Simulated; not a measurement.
Reactions of C2H6OSSi, SMILES `CC(=S)[SiH2]O`.

Isolated molecules relaxed with PBE0-D4/def2-TZVP; ΔE leaves out vibrations. CCSD(T)/CBS is the MP2 limit (def2-TZVPP, def2-QZVPP) plus CCSD(T) − MP2 in def2-TZVPP, frozen cores. This one scheme is used for every species. DFT in def2-TZVPP. For Ga, Ge outer-core shells are correlated without core-valence functions, which leaves a few kJ/mol of doubt a bond. Scalar relativity is left out up to krypton. One conformer a species, not always the lowest.

```csv
reaction,r2SCAN-D4 (kJ/mol),MP2/CBS(def2) (kJ/mol),CCSD(T)/CBS(def2) (kJ/mol)
`CC(=S)[SiH2]O` + `[NH2][GaH][OH]` → `[NH2][GaH][O][SiH2]O` + `CC=S`,-122,-124,-125
`CC(=S)[SiH2]O` + `[F][GeH3]` → `O[SiH2][GeH2][F]` + `CC=S`,2,9,3
`CC(=S)[SiH2]O` + `BCS` → `O[SiH2]S` + `BCC(C)=S`,-104,-106,-101
`CC(=S)[SiH2]O` + `[NH2][AlH2]` → `CC(=S)[NH][AlH2]` + `O[SiH3]`,-7,1,2
`CC(=S)[SiH2]O` + `[NH2][GeH2][CH]=O` → `[CH3][GeH]([NH2])[CH]=O` + `O[SiH2]C=S`,-8,-16,-16
`CC(=S)[SiH2]O` + `CC(F)C=N` → `N=C[SiH2]O` + `CC(=S)C(C)F`,14,10,11
`CC(=S)[SiH2]O` + `N=C(N)S` → `N=C(S)N[SiH2]O` + `CC=S`,-43,-50,-50
`CC(=S)[SiH2]O` + `COCN` → `COC[SiH2]O` + `CC(N)=S`,-48,-37,-34
`CC(=S)[SiH2]O` + `[NH2][AlH][SiH3]` → `[NH2][AlH][SiH2]O` + `CC([SiH3])=S`,40,35,36
`CC(=S)[SiH2]O` + `OCF` → `COCF` + `O[SiH2]C=S`,70,75,66
```

Largest T1 diagnostic: 0.017, for `CC(=S)[NH][AlH2]`.

Wall-clock times of runs on species here (5 to 13 atoms): PBE0-D4/def2-TZVPP single point (28 runs), 0.85 to 8.6 s each on 2 to 4 threads, plus one NVIDIA H100 GPU for 2 of the runs; PBE0-D4/def2-TZVP vibrational analysis (18 runs), 22 s to 3.8 min each on 2 to 4 threads. They ran on various AMD EPYC, Arm Neoverse and Intel Xeon processors (where recorded). Some hosts and some GPUs were shared, so the times are rough. The program was a development build.
